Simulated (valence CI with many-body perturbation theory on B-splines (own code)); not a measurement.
The numbers below are computed, except where a source is named.
## A CI+MBPT run for Lv⁵³⁺

Method: configuration interaction combined with many-body perturbation theory (CI+MBPT): three valence electrons over a frozen Dirac-Fock core [Kr] 4d10 4f14, a basis of 6 s, 6 p, 5 d, 3 f, 1 g functions for each j, with the one-electron correlation potential Σ1 (screened to all orders), the two-electron term Σ2, the three-electron term Σ3, Breit, model QED; selected single and double excitations, second order for the rest, scaled by the run's own slope (own B-spline code, finite nucleus).

Command, and the settings that its task file holds:

```sh
python run_cv.py task.json out
```

```
atom Lv  Z=116  mass_number=293  rms_radius_fm=6.1226
core [Kr] 4d10 4f14
valence 5s2 5p1
avg = 1
basis = S
breit = 1
cap = 1500
capref = 1200
cscale = 1
de = -26.133
dress = 0
eps = 2e-08
extrap = 1
h = 0.27
hh = 1
l2 = 3
lcore = 6
maxit = 60
n2 = 5
natural = 1
nlev = 20
nno = [3, 3, 3, 2, 1]
nroot = 26
nsp = [3, 3, 2, 1, 0]
pt2 = 1
qed = 1
rpa = 1
s1 = 1
s2 = 1
s3 = 1
screen = 1
tol = 2e-05
whole = 1
```

It took 95 s on 1 thread of Arm Neoverse N1, on a shared host.

Log. The first blocks belong to the next ion, which gives the ionisation energy. Fields: 2J, parity (1 odd), roots, reference size, generating configurations, candidates as configurations/state functions, variational space P, stored matrix elements, Davidson steps; e2 is the range of second-order energies in hartree. The first line gives the box (bohr), its intervals, the orbitals and the steps of their self-consistent field. Window is the range of levels sought, series limit the energy at which the first omitted orbital would enter, core excitation an estimate of the first excitation out of the core, left out the lowest levels not solved, and shifts from estimates the range by which levels moved from their first estimate, all in cm⁻¹.

```
rmax 2.8 intervals 56 orbitals 36 references ['5s2 5p', '5s2 5d', '5s 5p2', '5s2 5f', '5s 5p 5d'] scf 2 t 1.9
2J=0 par=0 roots 2 ref 15 generators 2 cand 92/92 P 107/107 nnz 0 it 0
   second order: generators 4 cand 0/0 e2 -0.00000 -0.00000
reference levels 244, estimated 10, window 3401179 1/cm; series limit 8523937, core excitation 4251474
2J=1 par=1 roots 1 ref 25 generators 1 cand 408/544 P 214/300 nnz 0 it 0
2J=1 par=1 roots 1 ref 25 generators 3 cand 710/1045 P 356/506 nnz 0 it 0
   second order: generators 4 cand 568/839 e2 -0.00000 -0.00000
2J=1 par=0 roots 2 ref 22 generators 2 cand 662/952 P 232/299 nnz 0 it 0
2J=1 par=0 roots 2 ref 22 generators 5 cand 932/1416 P 655/941 nnz 0 it 0
   second order: generators 9 cand 679/1039 e2 -0.00000 -0.00000
2J=3 par=1 roots 2 ref 39 generators 4 cand 1349/2801 P 170/299 nnz 0 it 0
2J=3 par=1 roots 2 ref 39 generators 5 cand 1205/2541 P 762/1444 nnz 0 it 5
   second order: generators 9 cand 613/1396 e2 -0.00001 -0.00000
2J=3 par=0 roots 1 ref 31 generators 2 cand 1093/2157 P 158/299 nnz 0 it 0
2J=3 par=0 roots 1 ref 31 generators 3 cand 956/1889 P 694/1346 nnz 0 it 4
   second order: generators 6 cand 682/1478 e2 -0.00000 -0.00000
left out: unestimated 5187761, estimated 3771994, shifts from estimates -13 to 24
operators 8.5
```

The Davidson iterations converged.

The last digits are not significant, and no measured levels were compared; by estimate large intervals hold to a few tenths of a per cent, small ones and those within an open d or f shell to about a per cent. The list stops below the first excitations out of the core. The start configuration was taken from a lighter ion of the sequence.

* Valence energy: -315.7625 hartree
* Ionisation energy: 2730 eV
* Reference configurations for the orbitals: 5s2 5p, 5s2 5d, 5s 5p2, 5s2 5f, 5s 5p 5d
* Radial orbitals: 36
* Box radius: 2.765 bohr
* Largest variational space: 1444
* Lowest levels: (5s^2 5p1/2) J=1/2 0, (5s 5p1/2^2) J=1/2 984850, (5s^2 5p3/2) J=3/2 2827800 cm⁻¹

Levels are named by their leading jj configuration (3d3/2^4 stands for four electrons in 3d with j = 3/2), which in mixed levels can hold well under half, so a name can repeat and another be missing.
